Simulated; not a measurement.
Consider the substitution at a C–C bond: `CC(C)CCC(C)C` + `NB(F)Cl` → `CC(C)NB(F)Cl` + `CCC(C)C`.

Gas-phase electronic energies from the program, PBE0-D4/def2-TZVP geometries. CCSD(T)/CBS is the MP2 limit (def2-TZVPP, def2-QZVPP) plus CCSD(T) − MP2 in def2-TZVPP, frozen cores. DFT in def2-TZVPP. One conformer a species, not always the lowest.

(1) Is it downhill or uphill in electronic energy at CCSD(T)/CBS, and by how much? (Best estimate.)

(2) What do these levels give: PBE-D4, ωB97X-V, ωB97M-V, B2PLYP, PBE, MP2/def2-TZVPP, SCS-MP2/def2-TZVPP, CCSD/def2-TZVPP, CCSD(T)/def2-TZVPP, HF/def2-QZVPP, HF/CBS(def2), MP2/CBS(def2)? (Best estimate.)

Largest T1 diagnostic among the species: 0.011.

## Answers

(1) The calculation gave: Uphill: ΔE = +4.6 kcal/mol.

(2) The calculation gave: PBE-D4 3.4, ωB97X-V 3.9, ωB97M-V 4.3, B2PLYP 3.4, PBE 3.0, MP2/def2-TZVPP 5.0, SCS-MP2/def2-TZVPP 4.3, CCSD/def2-TZVPP 4.4, CCSD(T)/def2-TZVPP 4.4, HF/def2-QZVPP 3.0, HF/CBS(def2) 3.0, MP2/CBS(def2) 5.2 kcal/mol.

In def2-TZVPP, CCSD(T) changes the Hartree–Fock value by +1.5 kcal/mol (the triples alone add +0.0 kcal/mol) and MP2 changes it by +2.1 kcal/mol.

Wall-clock times of runs on species here (6 to 26 atoms): PBE-D4/def2-TZVPP single point (4 runs), 1.9 to 20 s each on 2 to 6 threads, plus one NVIDIA H100 GPU for 3 of the runs; PBE0-D4/def2-TZVP vibrational analysis, 89 s on 2 threads. The processor was AMD EPYC 7R13 (where recorded). Some hosts and some GPUs were shared, so the times are rough. The program was a development build.
